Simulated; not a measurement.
Species: neutral tin. Configuration: [Kr] 4d10 5s1.75 5p2 5d0.25 (fractional occupations, a model configuration).

Calculated with a radial shooting solver on a logarithmic mesh with Libxc functionals: Dirac Kohn-Sham, LDA (Slater exchange, Perdew-Wang correlation), spin-unpolarised, spherical densities, finite nucleus; open shells fill j = l - 1/2 first; Fermi nuclear charge, rms radius 4.6519 fm.

Energy parts (hartree):
part                        energy
total                  -6173.42147
kinetic                 6498.38320
electron-nucleus      -14987.96794
Hartree                 2475.92804
exchange-correlation    -159.76478

Orbitals (lengths in bohr, moments of r in powers of bohr; <r^-3> diverges for s and p1/2; r(max) is where P^2 peaks):
1s1/2: occ. 2; eigenvalue (hartree) -1064.288; r(max) 0.01879; small-component weight 3.37e-02
2s1/2: occ. 2; eigenvalue (hartree) -160.7058; r(max) 0.1063; small-component weight 7.13e-03
2p1/2: occ. 2; eigenvalue (hartree) -150.2059; r(max) 0.08180; small-component weight 7.15e-03
2p3/2: occ. 4; eigenvalue (hartree) -141.7425; r(max) 0.08633; <r^-3> 4297; small-component weight 6.83e-03
3s1/2: occ. 2; eigenvalue (hartree) -31.03920; r(max) 0.3081; small-component weight 2.06e-03
3p1/2: occ. 2; eigenvalue (hartree) -26.76605; r(max) 0.2943; small-component weight 2.00e-03
3p3/2: occ. 4; eigenvalue (hartree) -25.22091; r(max) 0.3046; <r^-3> 799.4; small-component weight 1.92e-03
3d3/2: occ. 4; eigenvalue (hartree) -17.63662; r(max) 0.2491; <r^-3> 125.7; small-component weight 1.80e-03
3d5/2: occ. 6; eigenvalue (hartree) -17.31730; r(max) 0.2520; <r^-3> 117.3; small-component weight 1.78e-03
4s1/2: occ. 2; eigenvalue (hartree) -4.96382; r(max) 0.7453; small-component weight 5.60e-04
4p1/2: occ. 2; eigenvalue (hartree) -3.53987; r(max) 0.7709; small-component weight 5.00e-04
4p3/2: occ. 4; eigenvalue (hartree) -3.25857; r(max) 0.7959; <r^-3> 145.4; small-component weight 4.71e-04
4d3/2: occ. 4; eigenvalue (hartree) -1.03007; r(max) 0.8812; <r^-3> 15.59; small-component weight 3.23e-04
4d5/2: occ. 6; eigenvalue (hartree) -0.99149; r(max) 0.8910; <r^-3> 14.36; small-component weight 3.16e-04
4f5/2: occ. 0; eigenvalue (hartree) -0.00339; r(max) 25.73; <r^-3> 0.00007836; small-component weight 3.25e-07
4f7/2: occ. 0; eigenvalue (hartree) -0.00339; r(max) 25.73; <r^-3> 0.00007836; small-component weight 3.25e-07
5s1/2: occ. 1.75; eigenvalue (hartree) -0.44637; r(max) 1.997; small-component weight 7.45e-05
5p1/2: occ. 2; eigenvalue (hartree) -0.19780; r(max) 2.430; small-component weight 4.43e-05
5p3/2: occ. 0; eigenvalue (hartree) -0.17953; r(max) 2.542; <r^-3> 9.305; small-component weight 4.03e-05
5d3/2: occ. 0.25; eigenvalue (hartree) -0.01027; r(max) 19.91; <r^-3> 0.004729; small-component weight 4.94e-07
5d5/2: occ. 0; eigenvalue (hartree) -0.01026; r(max) 19.93; <r^-3> 0.004388; small-component weight 4.88e-07
6s1/2: occ. 0; eigenvalue (hartree) -0.03843; r(max) 6.400; small-component weight 6.94e-06

The highest occupied level is 5d3/2 at -0.280 eV. The configuration is held as typed, so some empty levels lie below it. The electron density at the nucleus is 1.903e+05 e/bohr^3.

The calculation behind this took 0.19 s of wall time on one thread (processor not recorded).
